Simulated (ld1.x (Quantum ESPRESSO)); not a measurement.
hafnium (Hf): TM pseudisation with LDA (PZ), scalar-relativistic reference atom.

```
Element                 : Hf (Z = 72)
Generator               : ld1.x (Quantum ESPRESSO) 7.5
Type                    : norm-conserving Troullier–Martins (Kleinman–Bylander form)
Functional              : LDA (PZ)
Relativity              : scalar-relativistic
Frozen core             : [Kr] 4d10 4f14
Valence charge          : 12
Reference configuration : 5s2 5p6 5d2 6s2 6p0
Partial waves           : 5s (bound): rc 1.40 bohr; 5d (bound): rc 2.00 bohr; 5p (bound): rc 1.80 bohr
Local potential         : the p channel
Core correction         : none
```

Occupied shells without a wave of their own: 6s. They enter only through the test configuration that unscreens the potential.

Question: Does this generation succeed?

Answer: No. ld1.x (Quantum ESPRESSO) 7.5 stopped with "run_pseudo: Errors in PS-KS equation": the pseudo-atom solver did not find the valence states with the expected number of nodes, which is the usual sign of a ghost state. Before that it printed "Warning: n=2, l=0 expected 1 nodes, found 2".

Run time: the run behind this lasted 0.47 s of wall time on one thread (processor not recorded).
